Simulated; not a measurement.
Coupled-cluster diagnostics for trans-NiCl2(CO)2 (NiC2Cl2O2).

Geometry of the singlet (PBE0-D4/def2-SVP):

Cartesian coordinates in Å:
```
C 0.8163 1.4803 -0.6947
C -0.8159 -1.4806 0.6944
Cl 0.6697 0.5634 1.9677
Cl -0.6718 -0.5613 -1.9654
Ni -0.0005 0.0008 0.0012
O 1.3209 2.3922 -1.1212
O -1.3188 -2.3947 1.1181
```

Correlated methods freeze 19 core orbitals; core or outer-core shells of Ni are correlated, in sets that lack core-valence functions. No other spin state of charge 0 was run.

Estimate the CCSD(T) correlation energy, the shares of MP2 and (T), T1 and the reference's ⟨S²⟩ for: charge 0, singlet, own geometry in def2-SVP; and the rough time on 4 threads of Arm Neoverse V2 on a shared host.


```
                          state     basis  correlation (eV)  MP2 share (%)  (T) share (%)     T1  ⟨S²⟩ (pure)  wall time                  remarks
charge 0, singlet, own geometry  def2-SVP           -36.724           94.3            3.9  0.037  0.00 (0.00)       22 s  restricted SCF unstable
```
Customary marks for T1 are 0.02 (closed shells), 0.045 (open shells) and about 0.05 (3d metals). T1 exceeds 0.02 in 1 of 1 rows and 0.045 in 0; the higher it lies, the less the single-reference result can be trusted.
